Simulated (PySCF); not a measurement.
The PySCF input:
```python
from pyscf import gto, scf, dft

mol = gto.M(
    atom='''
Si   -2.26595223    0.45435432   -0.00023334
F    -3.08713550   -0.56382963   -0.94271625
O    -0.51978722    0.00428526   -0.15429627
Si    0.76823739   -0.54901110   -0.18996092
Cl    1.58804583   -0.50572706    1.77740948
Cl    1.93080600    0.87958647   -1.07413919
H    -2.54735206    0.40658272    1.36742623
H    -2.35937965    1.74720135   -0.69745771
H     0.89296010   -1.72829929   -0.88257026
''',
    basis='sto-3g',
    verbose=3,
)

mf = dft.RKS(mol)
mf.xc = 'pbe0'
mf.kernel()
g = mf.nuc_grad_method()
grad = g.kernel()
```

**Question.** What does this run give for the dipole moment, HOMO energy, nuclear repulsion energy, number of basis functions, Mulliken (on the basis functions themselves) charges in atom order?

**Answer.** 
The dipole moment is 6.09 D. The HOMO energy is -5.90 eV, the nuclear repulsion energy comes out as 533.2966 Eh and the number of basis functions comes out as 49. The Mulliken (on the basis functions themselves) charges in atom order is Si1 0.84, F2 -0.22, O3 -0.58, Si4 1.03, Cl5 -0.39, Cl6 -0.39, H7 -0.09, H8 -0.10, H9 -0.10.
